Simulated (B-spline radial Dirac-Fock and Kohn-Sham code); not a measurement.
# Levels of muonic ²²¹Fr

Nucleus: ²²¹Fr, Fermi distribution (skin thickness 2.3 fm), rms radius 5.679 fm (measured, Angeli and Marinova 2013).

Input file task.json (cfg lists n, l and occupation; rrms is the nuclear radius in fm):

```json
{"items": [{
  "Z": 87,
  "q": 0,
  "cfg": [[1, 0, 2], [2, 0, 2], [2, 1, 6], [3, 0, 2], [3, 1, 6], [3, 2, 10], [4, 0, 2], [4, 1, 6], [4, 2, 10], [4, 3, 14], [5, 0, 2], [5, 1, 6], [5, 2, 10], [6, 0, 2], [6, 1, 6], [7, 0, 1]],
  "A": 221,
  "rrms": 5.679,
  "do": "muonic",
  "nuclei": [[221, 221.014254, 5.679, "measured", "fermi"]]
}]}
```

Command: `python xray2_run.py task.json out`

These are calculated numbers from a radial finite-basis atomic code; the model is the Dirac equation of a negative muon with reduced mass in the field of a spherical finite nucleus, with the Uehling potential to all orders; nuclear polarisation, deformation, hyperfine structure, self-energy, higher-order vacuum polarisation, relativistic recoil and electron screening are left out.

| level | binding (keV) | point nucleus, no QED (keV) | vacuum polarisation (keV) | ⟨r⟩ (fm) |
| --- | --- | --- | --- | --- |
| 1s1/2 | 11370 | 24010 | 70.916 | 8.1 |
| 2s1/2 | 3957 | 6184 | 21.326 | 23.4 |
| 2p1/2 | 5368 | 6184 | 36.177 | 14.7 |
| 2p3/2 | 5162 | 5462 | 33.441 | 15.4 |
| 3s1/2 | 1956 | 2664 | 8.445 | 47.7 |
| 3p1/2 | 2393 | 2664 | 12.196 | 36.3 |
| 3p3/2 | 2341 | 2449 | 11.632 | 37.1 |
| 3d3/2 | 2454 | 2449 | 12.360 | 29.3 |
| 3d5/2 | 2400 | 2392 | 11.525 | 30.3 |
| 4d3/2 | 1376 | 1374 | 5.376 | 59.2 |
| 4d5/2 | 1353 | 1350 | 5.065 | 60.4 |
| 4f5/2 | 1355 | 1350 | 4.476 | 51.5 |
| 4f7/2 | 1343 | 1339 | 4.334 | 52.2 |

Question: By how much does the finite nuclear size lower the 1s binding energy?

Answer: By 12710 keV, 52.94 % of the point-nucleus value (point value plus vacuum polarisation less the binding energy). The 1s orbit has ⟨r⟩ = 8.1 fm.
